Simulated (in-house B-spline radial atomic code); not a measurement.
## Cm VI (Cm5+): [Rn] 5f5

Computed with a B-spline radial code for spherical atoms: Dirac-Kohn-Sham wB97X, spherical fractional occupations, Fermi nucleus of rms radius 5.81532 fm.

Effective charges: Z_r = [3n² - l(l+1)]/(2<r>) from the radius, Z_e = n√(-2ε) from the energy, and Slater's rules. Values are occupation-weighted means over j. An effective charge above Z reflects the relativistic contraction of the inner shells.

```
shell  electrons   ε (eV)  <r> (bohr)     Z_r    Z_e  Slater
   1s          2  -128560     0.01281  117.10  97.21   95.70
   2s          2   -24494      0.0529  113.42  84.86   91.85
   2p          6   -20517     0.04974  100.52  77.67   91.85
   3s          2    -6333       0.138   97.85  64.72   84.75
   3p          6  -5217.5      0.1421   87.96  58.75   84.75
   3d         10  -4118.7      0.1312   80.05  52.20   74.85
   4s          2  -1711.1      0.2986   80.37  44.86   68.25
   4p          6  -1340.2       0.321   71.65  39.70   68.25
   4d         10  -932.84       0.335   62.68  33.12   56.85
   4f         14   -538.6      0.3277   54.92  25.17   45.45
   5s          2  -441.51      0.6141   61.06  28.48   38.35
   5p          6  -321.94      0.6868   53.14  24.32   38.35
   5d         10  -186.12      0.8002   43.11  18.49   24.85
   6s          2  -115.88        1.31   41.21  17.51   14.00
   6p          6  -83.256       1.546   34.28  14.84   14.00
   5f          5  -60.707        1.11   28.38  10.56   16.60
```

The least bound orbital is 5f7/2 at -60.02 eV, while the most diffuse is 6p3/2 (<r> = 1.608 bohr against 1.119 bohr): energy order and size order differ.

Spin-orbit splittings of the orbital energies (j = l + 1/2 above j = l - 1/2 when positive): 2p 4739 eV, 3p 1106 eV, 3d 218.6 eV, 4p 295.3 eV, 4d 53.57 eV, 4f 14.44 eV, 5p 73.72 eV, 5d 11.19 eV, 6p 14.39 eV, 5f 1.609 eV.

For the 1s electron the small component carries 14.1 % of the norm, the zero-frequency Breit interaction raises the level by 594.2 eV, self-energy by 417.7 eV, and vacuum polarisation lowers it by 111.1 eV.

The density falls to 0.001 bohr⁻³ at 3.156 bohr; Σ<r²> = 42.761 bohr² gives, by the non-relativistic formula and without the paramagnetism of open shells, a Langevin diamagnetic susceptibility of -33.87×10⁻⁶ cm³/mol.

Caution: exact exchange at fractional occupations of open shells leaves self-interaction of up to several eV.

Time and hardware: the calculation behind this took 15 s of wall time on one thread (processor not recorded).
